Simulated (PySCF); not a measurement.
C2H7NOSi2, SMILES O[SiH2]C1=NC[SiH2]1.

Coordinates come from a B3LYP-D3(BJ)/def2-SVP optimisation. This is a generated structure with no PubChem entry under its InChIKey; it may be hypothetical. Other conformers were not sampled.

Two levels are set side by side: TDDFT-PBE/def2-SVPD (PySCF) and TDDFT-CAM-B3LYP/def2-SVPD (PySCF). Vertical, same geometry. The lowest singlet is HOMO→LUMO 100 % with PBE and HOMO→LUMO 98 % with the other functional; states are paired by order. Differences are taken from unrounded values.

```json
[
 {"quantity": "lowest singlet excitation (eV)", "TDDFT-CAM-B3LYP": "3.96"},
 {"quantity": "lowest triplet excitation (TDA) (eV)", "TDDFT-CAM-B3LYP": "3.20"},
 {"quantity": "first bright state (f over 0.05) (eV)", "TDDFT-CAM-B3LYP": "6.83"},
 {"quantity": "its oscillator strength", "TDDFT-CAM-B3LYP": "0.06"}
]
```

Problem. What does TDDFT-PBE give, and how far is it from TDDFT-CAM-B3LYP? (An estimate is asked for; the answer gives what the named calculation found.)

Solution. 
| quantity | TDDFT-PBE | TDDFT-PBE minus TDDFT-CAM-B3LYP |
|---|---|---|
| lowest singlet excitation (eV) | 3.72 | -0.23 |
| lowest triplet excitation (TDA) (eV) | 2.99 | -0.21 |
| first bright state (f over 0.05) (eV) | 6.28 | -0.55 |
| its oscillator strength | 0.09 | 0.02 |

A lower first singlet is the usual sign of a functional without exact exchange. Differences between two approximate levels are no errors against the true value.

Rough cost on one machine, each run with all the roots and properties that it gave: TDDFT-CAM-B3LYP against TDDFT-PBE about 7 times.
